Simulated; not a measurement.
`[CH3][Zr]([CH3])([F])[F]` + `[F][ZnH]` → `[CH3][Zr]([F])([F])[F]` + `[CH3][ZnH]`  (redistribution)

Program: an electronic-structure code. Geometries: PBE0-D4/def2-TZVP. ΔE: electronic, gas phase. CCSD(T)/CBS is the MP2 limit (def2-TZVPP, def2-QZVPP) plus CCSD(T) − MP2 in def2-TZVPP, frozen cores. DFT in def2-TZVPP. def2 core potentials past Kr. For Zr outer-core shells are correlated without core-valence functions, which leaves a few kJ/mol of doubt a bond. Scalar relativity is left out up to krypton.

Task: Is it downhill or uphill in electronic energy at CCSD(T)/CBS, and by how much? (Estimate.)

Result: The calculation gave: Downhill: ΔE = -28.7 kcal/mol.

Task: What do these levels give: LDA (SPW92), PBE, revPBE, BLYP, r2SCAN, CCSD/def2-SVP? (Estimate.)

Result: The calculation gave: LDA (SPW92) -32.3, PBE -31.2, revPBE -30.9, BLYP -30.7, r2SCAN -30.7, CCSD/def2-SVP -33.1 kcal/mol.

Largest T1 diagnostic among the species: 0.018.

Leaving LDA and LC-ωPBE aside and taking each functional with its dispersion term where it has one, the values, not all of them listed here, spread over 1.5 kcal/mol, from CAM-B3LYP-D4 to BHLYP-D4. LDA lies −1.1 kcal/mol from PBE without D4. In def2-TZVPP, CCSD(T) changes the Hartree–Fock value by −1.8 kcal/mol (the triples alone add −0.6 kcal/mol) and MP2 changes it by −2.9 kcal/mol.

Wall times of runs on species here (3 to 11 atoms): LC-wPBE/def2-TZVPP single point (4 runs), 0.9 to 2.8 s each on 2 to 4 threads; CCSD(T)/def2-TZVPP single point (2 runs), 3.6 to 5.3 min each on 4 threads. They ran on various AMD EPYC and Arm Neoverse processors. The hosts were shared, so the times are rough. The program was a development build.
